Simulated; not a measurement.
trans-PdBr2(PMe3)2 (C6H18Br2P2Pd), relaxed as a singlet with RKS PBE-D4/def2-SVP, starting from the GFN2-xTB geometry. Force threshold 0.03 eV/Å.

In the def2 sets Pd takes a core potential; there is no spin–orbit coupling.

Start:

```xyz
29

Pd   -0.0003    0.0001    0.0007
Br   -0.8709    0.1532    2.2456
P    -0.5554    2.1585   -0.4573
C    -1.7434    2.3418   -1.8371
C    -1.3099    3.2055    0.8380
C     0.8539    3.1906   -1.0046
H    -1.9428    3.3987   -2.0126
H    -2.6752    1.8348   -1.5821
H    -1.3307    1.8903   -2.7391
H    -2.2442    2.7572    1.1750
H    -0.6382    3.2708    1.6936
H    -1.5003    4.2021    0.4407
H     1.6035    3.2280   -0.2124
H     1.3042    2.7546   -1.8962
H     0.5074    4.2004   -1.2233
Br    0.8218   -0.1723   -2.2615
P     0.5638   -2.1556    0.4604
C     1.4177   -3.1688   -0.7995
C     1.6604   -2.3542    1.9128
C    -0.8674   -3.2109    0.8939
H     1.6209   -4.1608   -0.3969
H     2.3529   -2.6871   -1.0849
H     0.7942   -3.2509   -1.6891
H     2.5945   -1.8184    1.7368
H     1.1775   -1.9395    2.7972
H     1.8732   -3.4112    2.0703
H    -1.3863   -2.7893    1.7547
H    -1.5566   -3.2495    0.0488
H    -0.5242   -4.2182    1.1282
```

Estimate the energy that the relaxation releases and the steps that it takes.

4.6 kcal/mol, in 4 steps; 41 s on 6 threads of Intel Xeon on a shared host. No frequencies were taken in this run, so the end may be a saddle point.

Does the start keep its bonding and symmetry?

By distances, no bond broke or formed. The bond that changes most is Pd1–Br2, from 2.41 to 2.47 Å (atoms count from 1). Point group C2 at the start, C2 at the end, both within 0.05 Å.

Predict the relaxed structure.


```tsv
atom	x (Å)	y (Å)	z (Å)
Pd1	0.005	0.002	0.002
Br2	-0.879	0.136	2.305
P3	-0.566	2.207	-0.473
C4	-1.760	2.345	-1.863
C5	-1.330	3.211	0.862
C6	0.876	3.215	-1.005
H7	-1.964	3.407	-2.111
H8	-2.706	1.844	-1.576
H9	-1.332	1.819	-2.738
H10	-2.261	2.720	1.202
H11	-0.642	3.252	1.728
H12	-1.547	4.236	0.496
H13	1.606	3.266	-0.173
H14	1.354	2.706	-1.864
H15	0.562	4.241	-1.286
Br16	0.851	-0.137	-2.315
P17	0.572	-2.204	0.476
C18	1.422	-3.181	-0.828
C19	1.687	-2.360	1.928
C20	-0.890	-3.230	0.907
H21	1.631	-4.208	-0.465
H22	2.366	-2.675	-1.107
H23	0.786	-3.215	-1.733
H24	2.643	-1.847	1.706
H25	1.206	-1.854	2.788
H26	1.885	-3.426	2.166
H27	-1.419	-2.738	1.746
H28	-1.570	-3.272	0.034
H29	-0.587	-4.260	1.191
```
Bond lengths: 6 × C–P 1.84 Å; 2 × P–Pd 2.33 Å; 2 × Br–Pd 2.47 Å; 18 × C–H 1.11 Å.
